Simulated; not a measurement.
Re30+, configuration [Kr] 4d9.

All-electron calculation, scalar-relativistic Kohn-Sham, PBE, spin-polarised, spherical densities, point nucleus; open shells are filled with parallel spins first (spin-orbit coupling, left out, can overturn this in heavy ions). Program: a radial shooting solver on a logarithmic mesh with Libxc functionals.

Energy parts (eV):
total: -442070.94
kinetic: 489973.64
electron-nucleus: -1042917.25
Hartree: 118670.44
exchange-correlation: -7797.77

Orbitals (lengths in bohr, moments of r in powers of bohr):
[
 {"orbital": "1s up", "occ.": "1", "eigenvalue (eV)": "-72755.99", "<r^4>": "5.452e-07", "<r>": "0.01803"},
 {"orbital": "1s down", "occ.": "1", "eigenvalue (eV)": "-72755.97", "<r^4>": "5.452e-07", "<r>": "0.01803"},
 {"orbital": "2s up", "occ.": "1", "eigenvalue (eV)": "-13522.27", "<r^4>": "0.00008173", "<r>": "0.07623"},
 {"orbital": "2s down", "occ.": "1", "eigenvalue (eV)": "-13521.28", "<r^4>": "0.00008173", "<r>": "0.07623"},
 {"orbital": "2p up", "occ.": "3", "eigenvalue (eV)": "-11937.63", "<r^4>": "0.00006466", "<r>": "0.06837"},
 {"orbital": "2p down", "occ.": "3", "eigenvalue (eV)": "-11936.83", "<r^4>": "0.00006465", "<r>": "0.06837"},
 {"orbital": "3s up", "occ.": "1", "eigenvalue (eV)": "-3973.435", "<r^4>": "0.002924", "<r>": "0.1966"},
 {"orbital": "3s down", "occ.": "1", "eigenvalue (eV)": "-3972.972", "<r^4>": "0.002922", "<r>": "0.1966"},
 {"orbital": "3p up", "occ.": "3", "eigenvalue (eV)": "-3505.787", "<r^4>": "0.003136", "<r>": "0.1968"},
 {"orbital": "3p down", "occ.": "3", "eigenvalue (eV)": "-3505.271", "<r^4>": "0.003133", "<r>": "0.1968"},
 {"orbital": "3d up", "occ.": "5", "eigenvalue (eV)": "-2979.745", "<r^4>": "0.002394", "<r>": "0.1782"},
 {"orbital": "3d down", "occ.": "5", "eigenvalue (eV)": "-2978.942", "<r^4>": "0.002392", "<r>": "0.1782"},
 {"orbital": "4s up", "occ.": "1", "eigenvalue (eV)": "-1597.638", "<r^4>": "0.05162", "<r>": "0.4132"},
 {"orbital": "4s down", "occ.": "1", "eigenvalue (eV)": "-1595.429", "<r^4>": "0.05166", "<r>": "0.4133"},
 {"orbital": "4p up", "occ.": "3", "eigenvalue (eV)": "-1431.563", "<r^4>": "0.06191", "<r>": "0.4296"},
 {"orbital": "4p down", "occ.": "3", "eigenvalue (eV)": "-1429.394", "<r^4>": "0.06199", "<r>": "0.4297"},
 {"orbital": "4d up", "occ.": "5", "eigenvalue (eV)": "-1229.945", "<r^4>": "0.06938", "<r>": "0.4352"},
 {"orbital": "4d down", "occ.": "4", "eigenvalue (eV)": "-1227.784", "<r^4>": "0.06952", "<r>": "0.4354"}
]

The highest occupied level is 4d down at -1227.8 eV. Summed over all electrons, <r^2> = 4.364 bohr^2, which gives a Langevin (diamagnetic) susceptibility term of -3.46 x 10^-6 cm^3/mol. For comparison, the ionisation energy in NIST's Atomic Spectra Database is 1242 eV (theoretical). In exact Kohn-Sham theory the highest level is minus the ionisation energy, but local and semilocal functionals leave it too shallow, through self-interaction and a potential that decays too fast; potentials with the right tail come closer.

Run time: the calculation behind this took 0.19 s on one thread (processor not recorded).
